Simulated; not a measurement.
All numbers were calculated with an electronic-structure code.

A structure relaxed at PBE0-D4/def2-TZVP, charge 0, multiplicity 1:

| atom | x (Å) | y (Å) | z (Å) |
| --- | --- | --- | --- |
| Si1 | 0.400 | 1.435 | 0.691 |
| C2 | 0.357 | 0.027 | -0.580 |
| Si3 | -0.737 | -1.460 | -0.143 |
| Cl4 | -0.251 | 0.709 | -2.120 |
| Cl5 | 2.032 | -0.574 | -0.776 |
| H6 | 1.297 | 2.495 | 0.180 |
| H7 | -0.983 | 1.945 | 0.863 |
| H8 | 0.903 | 0.884 | 1.974 |
| H9 | -0.243 | -2.038 | 1.132 |
| H10 | -0.643 | -2.446 | -1.244 |
| H11 | -2.130 | -0.977 | 0.022 |

Question: Give its formula and SMILES.

Answer: CH6Cl2Si2, `[SiH3]C([SiH3])(Cl)Cl`.

Question: Point group (tolerance 0.08 Å, 0.16 Å for H)?

Answer: C2v.

Question: Summarise the bond lengths by kind.

Answer: 2 × C–Si 1.897 Å; 6 × H–Si 1.481 to 1.484 Å; 2 × C–Cl 1.790 Å.

Wall-clock time of a run on this molecule (11 atoms): PBE0-D4/def2-TZVP relaxation, 35 s. It ran on 4 threads of Arm Neoverse V1. The host was shared with other jobs. The program was a development build.
